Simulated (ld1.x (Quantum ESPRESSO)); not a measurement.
# Cf (Z = 98): ultrasoft pseudisation with PBEsol, scalar-relativistic reference atom.

The input file (ld1.x (Quantum ESPRESSO) 7.5):

```
&input
   title='Cf', zed=98., rel=1, dft='PBESOL', iswitch=3,
   config='[Rn] 5f9 6d1 7s1.5 7p0.5',
   nld=3, rlderiv=3.90, eminld=-2.0, emaxld=5.0, deld=0.02
 /
 &inputp
   pseudotype=3, tm=.true., lloc=-1, rcloc=2.70,
   nlcc=.true.,
   file_pseudopw='Cf.UPF', file_wfcaegen='ae.wfc', file_wfcncgen='nc.wfc', file_beta='beta', file_chi='chi', file_wfcusgen='us.wfc'
 /
6
7S  1  0   1.50   0.00  2.55  3.20  0.0
7S  1  0   0.00   0.05  2.55  3.20  0.0
7P  2  1   0.50   0.00  2.80  3.60  0.0
7P  2  1   0.00   0.25  2.80  3.60  0.0
6D  3  2   1.00   0.00  3.30  3.55  0.0
6D  3  2   0.00   1.30  3.30  3.55  0.0
 &test
   configts(1)='6d1 7s1.5 7p0.5'
 /
```

Command:

```bash
ld1.x < Cf.in > Cf.out
```

Resulting log (shortened: banner, matrices, multipoles, cross overlaps and the repeated all-electron block are left out):

```
Program LD1 v.7.5
     --------------------------- All-electron run ----------------------------

     Cf
     scalar relativistic calculation

     atomic number is 98.00
     dft =PBESOL   lsd =0 sic =0 latt =0  beta=0.20 tr2=1.0E-14
     Exchange-correlation= PBESOL
                           (   1   4  10   8   0   0   0)
     mesh =1297 r(mesh) = 100.99111 a.u. xmin = -7.00 dx = 0.01250
     1 Ry =  13.60569312 eV, c = 137.03599908

     n l     nl                  e(Ry)          e(Ha)          e(eV)
     1 0     1S 1( 2.00)     -9981.0615     -4990.5308   -135799.2602
     2 0     2S 1( 2.00)     -1913.1293      -956.5646    -26029.4498
     2 1     2P 1( 6.00)     -1548.5621      -774.2811    -21069.2611
     3 0     3S 1( 2.00)      -492.9245      -246.4622     -6706.5789
     3 1     3P 1( 6.00)      -393.3335      -196.6667     -5351.5749
     4 0     4S 1( 2.00)      -130.3939       -65.1970     -1774.0997
     4 1     4P 1( 6.00)       -97.9897       -48.9948     -1333.2178
     3 2     3D 1(10.00)      -315.9153      -157.9577     -4298.2472
     5 0     5S 1( 2.00)       -30.0512       -15.0256      -408.8679
     5 1     5P 1( 6.00)       -19.7261        -9.8630      -268.3868
     4 2     4D 1(10.00)       -68.5241       -34.2620      -932.3178
     6 0     6S 1( 2.00)        -4.4875        -2.2438       -61.0558
     5 2     5D 1(10.00)        -9.7354        -4.8677      -132.4565
     4 3     4F 1(14.00)       -38.3398       -19.1699      -521.6395
     6 1     6P 1( 6.00)        -2.0576        -1.0288       -27.9949
     5 3     5F 1( 9.00)        -0.6744        -0.3372        -9.1763
     6 2     6D 1( 1.00)        -0.1819        -0.0910        -2.4750
     7 0     7S 1( 1.50)        -0.3863        -0.1932        -5.2565
     7 1     7P 1( 0.50)        -0.1081        -0.0541        -1.4712

     final scf error:  4.0E-15 reached in  31 iterations

     Etot =  -65875.516795 Ry,  -32937.758397 Ha, -896282.065828 eV

     Ekin =   80009.326676 Ry,   40004.663338 Ha, 1088582.345727 eV
     Encl = -169088.057298 Ry,  -84544.028649 Ha,-2300560.218359 eV
     Eh   =   24247.810374 Ry,   12123.905187 Ha,  329908.266858 eV
     Exc  =   -1044.596547 Ry,    -522.298273 Ha,  -14212.460054 eV

     normalization and overlap integrals

     s(1S/1S) =  1.000000  <r> =   0.0124  <r2> =    0.0002  r(max) =   0.0072
     s(2S/2S) =  1.000000  <r> =   0.0519  <r2> =    0.0032  r(max) =   0.0435
     s(2P/2P) =  1.000000  <r> =   0.0494  <r2> =    0.0030  r(max) =   0.0379
     s(3S/3S) =  1.000000  <r> =   0.1342  <r2> =    0.0206  r(max) =   0.1243
     s(3P/3P) =  1.000000  <r> =   0.1401  <r2> =    0.0228  r(max) =   0.1291
     s(4S/4S) =  1.000000  <r> =   0.2887  <r2> =    0.0940  r(max) =   0.2767
     s(4P/4P) =  1.000000  <r> =   0.3141  <r2> =    0.1120  r(max) =   0.2982
     s(3D/3D) =  1.000000  <r> =   0.1278  <r2> =    0.0191  r(max) =   0.1057
     s(5S/5S) =  1.000000  <r> =   0.5884  <r2> =    0.3869  r(max) =   0.5641
     s(5P/5P) =  1.000000  <r> =   0.6665  <r2> =    0.4985  r(max) =   0.6313
     s(4D/4D) =  1.000000  <r> =   0.3248  <r2> =    0.1212  r(max) =   0.3020
     s(6S/6S) =  1.000000  <r> =   1.2888  <r2> =    1.8561  r(max) =   1.1794
     s(5D/5D) =  1.000000  <r> =   0.7715  <r2> =    0.6757  r(max) =   0.7065
     s(4F/4F) =  1.000000  <r> =   0.3156  <r2> =    0.1159  r(max) =   0.2567
     s(6P/6P) =  1.000000  <r> =   1.6247  <r2> =    2.9775  r(max) =   1.4227
     s(5F/5F) =  1.000000  <r> =   1.1448  <r2> =    1.6124  r(max) =   0.8629
     s(6D/6D) =  1.000000  <r> =   3.0809  <r2> =   11.6108  r(max) =   2.1761
     s(7S/7S) =  1.000000  <r> =   3.6609  <r2> =   15.1925  r(max) =   3.0880
     s(7P/7P) =  1.000000  <r> =   5.6758  <r2> =   37.1893  r(max) =   4.6068

     ------------------------ End of All-electron run ------------------------

     --------------------- Generating US pseudopotential ---------------------

      Generating local potential from pseudized AE potential:
      Matching radius rcloc =   2.7000

      Local pseudo, rcloc= 2.691 Estimated cut-off energy=     3.44 Ry

      Computing core charge for nlcc:

       r > 2.50 : true rho core
       r < 2.50 : rho core = a sin(br)/r    a=   1.57  b=   1.10

      Integrated core pseudo-charge :   4.49

      Wfc   7S  rcut= 2.560  Using Troullier-Martins method
      Wfc-us  7S rcutus= 3.206  Estimated cut-off energy=     4.38 Ry

      Wfc   7S  rcut= 2.560  Using Troullier-Martins method
      Wfc-us  7S rcutus= 3.206  Estimated cut-off energy=     5.08 Ry

      Wfc   7P  rcut= 2.829  Using Troullier-Martins method
      Wfc-us  7P rcutus= 3.633  Estimated cut-off energy=     5.35 Ry

      Wfc   7P  rcut= 2.829  Using Troullier-Martins method
      Wfc-us  7P rcutus= 3.633  Estimated cut-off energy=     5.77 Ry

      Wfc   6D  rcut= 3.287  Using Troullier-Martins method
      Wfc-us  6D rcutus= 3.543  Estimated cut-off energy=     9.19 Ry

      Wfc   6D  rcut= 3.287  Using Troullier-Martins method
      Wfc-us  6D rcutus= 3.543  Estimated cut-off energy=     8.11 Ry

     ------------------- End of pseudopotential generation -------------------

     Computing logarithmic derivative in   3.89153
     Computing logarithmic derivative in   3.89153
     Computing the partial wave expansion
     R is outside the sphere for l=    0 j= 0.00
     R is outside the sphere for l=    0 j= 0.00
     R is outside the sphere for l=    1 j= 0.00
     R is outside the sphere for l=    1 j= 0.00
     R is outside the sphere for l=    2 j= 0.00
     R is outside the sphere for l=    2 j= 0.00

     ---------------------- Testing the pseudopotential ----------------------

     Cf
     scalar relativistic calculation

     atomic number is 98.00   valence charge is  3.00
     dft =PBESOL   lsd =0 sic =0 latt =0  beta=0.20 tr2=1.0E-14
     mesh =1297 r(mesh) = 100.99111 xmin = -7.00 dx = 0.01250

     n l     nl             e AE (Ry)        e PS (Ry)    De AE-PS (Ry)
     3 2     6D   1( 1.00)       -0.18191       -0.18191        0.00000
     1 0     7S   1( 1.50)       -0.38634       -0.38635        0.00000
     2 1     7P   1( 0.50)       -0.10813       -0.10813       -0.00000

     eps = 9.1E-15  iter =  5

     Etot =  -65875.516795 Ry,  -32937.758397 Ha, -896282.065828 eV
     Etotps =    -5.760813 Ry,      -2.880406 Ha,     -78.379849 eV

     Ekin =       1.320569 Ry,       0.660285 Ha,      17.967260 eV
     Encl =      -6.028046 Ry,      -3.014023 Ha,     -82.015740 eV
     Ehrt =       2.156889 Ry,       1.078444 Ha,      29.345968 eV
     Ecxc =      -4.265941 Ry,      -2.132971 Ha,     -58.041088 eV
     (Ecc =      -2.957569 Ry,      -1.478785 Ha,     -40.239777 eV)
     Epseu=       1.055716 Ry,       0.527858 Ha,      14.363753 eV

     ---------------------- End of pseudopotential test ----------------------
```

A Bessel basis up to 400 Ry misses an occupied level by 0.21 Ry, so cutoffs were not judged. Note: ghost states, extra bound levels that the all-electron valence spectrum of the same l lacks: s at -8.3 eV, p at -6.5 eV (other channels not judged).

Generation and configuration tests took about 4.6 s on one core of a shared server CPU.
